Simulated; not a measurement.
`C[Si]1(N)CO1` and `C[Si]1(C)CO1` differ in one atom or group.

PBE0-D4/def2-TZVP geometries, multiplicity 1. Each molecule was computed in one conformer, which needn't be the lowest.

```csv
property,`C[Si]1(N)CO1`
HOMO energy (B3LYP/def2-TZVPP) / eV,-6.60
LUMO energy (ωB97M-V/def2-TZVPP) / eV,2.07
zero-point energy (PBE0-D4/def2-TZVP) / kJ/mol,246.3
HOMO–LUMO gap (PBE0/def2-TZVPP) / eV,7.48
HOMO energy (ωB97M-V/def2-TZVPP) / eV,-9.10
size of the dipole moment (B3LYP/def2-TZVPP) / D,2.78
```

Task: Give the same properties after the change, and the shifts. (An estimate is asked.)

Result: Computed: 
```csv
property,`C[Si]1(C)CO1`,shift
HOMO energy (B3LYP/def2-TZVPP) / eV,-6.90,-0.30
LUMO energy (ωB97M-V/def2-TZVPP) / eV,2.22,0.15
zero-point energy (PBE0-D4/def2-TZVP) / kJ/mol,274.3,28.0
HOMO–LUMO gap (PBE0/def2-TZVPP) / eV,7.82,0.34
HOMO energy (ωB97M-V/def2-TZVPP) / eV,-9.38,-0.28
size of the dipole moment (B3LYP/def2-TZVPP) / D,2.54,-0.24
```

The zero-point energy changes by 28.0 kJ/mol with +3 modes. Dipoles are sizes alone; their direction can turn.

Positive LUMOs are unbound, so they and the gaps depend on the basis.

B3LYP here is the variant with VWN-RPA as its local correlation; programs differ in this.

Wall times of runs on species here (12 to 13 atoms): PBE0-D4/def2-TZVPP single point (2 runs), 3 to 5.5 s each; B97M-V/def2-TZVPP single point (2 runs), 9 to 16 s each; PBE0-D4/def2-TZVP relaxation (2 runs), 46 to 59 s each; PBE0-D4/def2-TZVP vibrational analysis (2 runs), 2.7 to 5.2 min each. They ran on 4 threads of Arm Neoverse N1 or Arm Neoverse V1. The hosts were shared, and the program was a development build.
